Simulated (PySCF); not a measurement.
## `CC[C@@H]1CO[C@@H](F)[C@H]1S`, C6H11FOS

Cartesian coordinates in Å; atom numbers follow the order of the lines, from 1:
```xyz
20

C     2.586   -0.025    0.070
C     1.313    0.522   -0.563
C     0.062    0.047    0.166
C    -0.229   -1.456    0.020
O    -1.645   -1.600   -0.169
C    -2.257   -0.396    0.023
F    -2.571   -0.234    1.371
C    -1.231    0.664   -0.382
S    -1.592    2.349    0.179
H     2.646    0.266    1.116
H     3.460    0.367   -0.444
H     2.610   -1.111    0.013
H     1.260    0.216   -1.611
H     1.332    1.614   -0.534
H     0.146    0.303    1.228
H     0.256   -1.879   -0.864
H     0.069   -2.026    0.904
H    -3.214   -0.364   -0.507
H    -1.200    0.721   -1.473
H    -1.805    2.033    1.453
```

The calculation used GIAO KT3/pcSseg-1 magnetisability, rotational g tensor and spin-rotation constants, non-relativistic, gas phase in PySCF 2.14.0. Geometry: GFN2-xTB.

Problem. Give the nuclear spin-rotation constants along the inertial axes (H = +C I·J) beside the isotropic shieldings.

Solution. Rotational constants 1.6894, 1.1464, 0.7718 GHz. A star marks the isotopologue with that one atom substituted, in its own axes.
```
atom  isotope  Caa (kHz)  Cbb (kHz)  Ccc (kHz)  mean (kHz)  σ (ppm)
  F7      19F      1.938      0.991      0.640       1.190    308.1
 H10       1H     -0.179     -0.127      0.012      -0.098     30.9
 H11       1H     -0.041     -0.082     -0.074      -0.066     30.4
 H12       1H     -0.172      0.019     -0.091      -0.081     31.0
 H13       1H     -0.180     -0.123      0.011      -0.097     30.8
 H14       1H     -0.167      0.042     -0.085      -0.070     29.4
 H15       1H     -0.177     -0.130      0.024      -0.094     30.0
 H16       1H     -0.083     -0.096     -0.013      -0.064     27.9
 H17       1H     -0.163     -0.062      0.012      -0.071     27.1
 H18       1H      0.025     -0.102     -0.033      -0.037     26.0
 H19       1H     -0.186     -0.123      0.024      -0.095     29.5
 H20       1H     -0.184     -0.120      0.002      -0.101     30.0
  C1     13C*      0.228      0.176      0.109       0.171    167.6
  C2     13C*      0.287      0.200      0.118       0.202    153.3
  C3     13C*      0.324      0.231      0.153       0.236    133.2
  C4     13C*      0.322      0.274      0.214       0.270    106.7
  O5     17O*     -0.322     -0.117     -0.118      -0.186    215.8
  C6     13C*      0.517      0.324      0.220       0.354     69.3
  C8     13C*      0.304      0.231      0.176       0.237    128.8
  S9     33S*      0.367      0.270      0.130       0.256    607.7
```
For the geometry as given, no vibrational averaging.

Run time: the PySCF run behind this (20 atoms in its input) took 81 s of wall time on one thread of Intel Xeon Platinum 8488C, with a peak memory of 0.75 GiB. The host was shared with other jobs.
